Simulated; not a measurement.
Reaction (formal exchange of groups at the Si–F bond): `BN[SiH2]F` + `CCCO` → `BN[SiH2]CO` + `CCF`

Isolated molecules relaxed with PBE0-D4/def2-TZVP; ΔE leaves out vibrations. CCSD(T)/CBS adds triple-zeta CCSD(T) − MP2 to the extrapolated MP2 energy (def2 sets, frozen cores). Functionals use def2-TZVPP. B3LYP here is the variant with VWN-RPA as its local correlation; programs differ in this. One conformer a species, not always the lowest.

`BN[SiH2]F`:

```xyz
9

B    -0.447   -0.856   -1.218
N     0.487   -0.309   -0.323
Si    0.111    0.698    1.028
F     0.375    2.234    0.678
H    -1.610   -0.632   -1.041
H    -0.071   -1.533   -2.129
H     1.462   -0.510   -0.497
H     1.012    0.370    2.156
H    -1.321    0.537    1.346
```

`CCCO`:

Z-matrix (Å, degrees):
```
C
C 1 1.519
H 1 1.094 2 111.3
H 1 1.092 2 111.4 3 120.2
H 1 1.093 2 111.1 3 -119.8
C 2 1.516 1 112.3 3 59.4
H 2 1.097 1 109.7 3 -61.9
H 2 1.094 1 110.5 3 -179.1
O 6 1.412 2 113.3 1 177.5
H 6 1.101 2 109.8 1 -57.8
H 6 1.094 2 109.9 1 59.5
H 9 0.961 6 108.2 2 59.3
```

`BN[SiH2]CO`:

Cartesian coordinates in Å:
```
B -1.430 1.695 -0.537
N -1.469 0.309 -0.361
Si -0.079 -0.748 -0.462
C 1.088 -0.528 1.003
O 2.287 -1.270 0.814
H -0.378 2.207 -0.806
H -2.427 2.349 -0.422
H -2.359 -0.113 -0.139
H -0.577 -2.146 -0.527
H 0.699 -0.442 -1.694
H 1.289 0.538 1.185
H 0.626 -0.914 1.916
H 2.731 -0.936 0.030
```

`CCF`:

Cartesian coordinates in Å:
```
C 0.600 0.209 -0.435
C -0.599 -0.233 0.358
F -0.509 0.237 1.659
H 0.525 -0.164 -1.460
H 1.520 -0.180 0.006
H 0.661 1.298 -0.469
H -0.668 -1.324 0.409
H -1.529 0.157 -0.067
```

| level | ΔE (eV) | difference from CCSD(T)/CBS |
| --- | --- | --- |
| PBE-D4 | 1.99 | -0.26 |
| r2SCAN-D4 | 2.13 | -0.12 |
| PBE0-D4 | 2.08 | -0.17 |
| B3LYP-D4 | 2.10 | -0.15 |
| ωB97X-V | 2.13 | -0.12 |
| ωB97M-V | 2.15 | -0.10 |
| B2PLYP | 2.20 | -0.05 |
| PBE | 2.00 | -0.25 |
| r2SCAN | 2.14 | -0.11 |
| PBE0 | 2.09 | -0.16 |
| B3LYP | 2.11 | -0.14 |
| HF/def2-TZVPP | 2.28 | 0.03 |
| MP2/def2-TZVPP | 2.33 | 0.08 |
| SCS-MP2/def2-TZVPP | 2.28 | 0.03 |
| CCSD/def2-TZVPP | 2.24 | -0.01 |
| CCSD(T)/def2-TZVPP | 2.22 | -0.03 |
| HF/def2-QZVPP | 2.30 | 0.05 |
| MP2/def2-QZVPP | 2.35 | 0.10 |
| SCS-MP2/def2-QZVPP | 2.31 | 0.06 |
| HF/CBS(def2) | 2.30 | 0.05 |
| MP2/CBS(def2) | 2.36 | 0.11 |
| CCSD/CBS(def2) | 2.27 | 0.02 |
| CCSD(T)/CBS | 2.25 | 0 |

Largest T1 diagnostic among the species: 0.012.

From PBE to PBE0 (25 % exact exchange), in def2-TZVPP and without D4, ΔE moves by +0.10 eV.

CCSD(T)/CBS has its own doubt, a few kJ/mol and more with outer-core shells, so smaller differences from it don't rank the levels.

Wall times of runs on species here (8 to 13 atoms): PBE-D4/def2-TZVPP single point (4 runs), 1.6 to 2.8 s each on 2 to 4 threads; B3LYP-D4/def2-TZVPP single point (4 runs), 2 to 4.6 s each on 2 to 4 threads; wB97X-V/def2-TZVPP single point (4 runs), 4.9 to 7.5 s each on 2 to 4 threads; wB97M-V/def2-TZVPP single point (4 runs), 6.5 to 11 s each on 2 to 4 threads; PBE0-D4/def2-TZVP relaxation (4 runs), 9.5 to 45 s each on 2 to 4 threads; PBE0-D4/def2-TZVP vibrational analysis (3 runs), 30 s to 2.4 min each on 2 threads. They ran on AMD EPYC 7B13 or Arm Neoverse V2 (where recorded). Some hosts were shared with other jobs. The program was a development build.
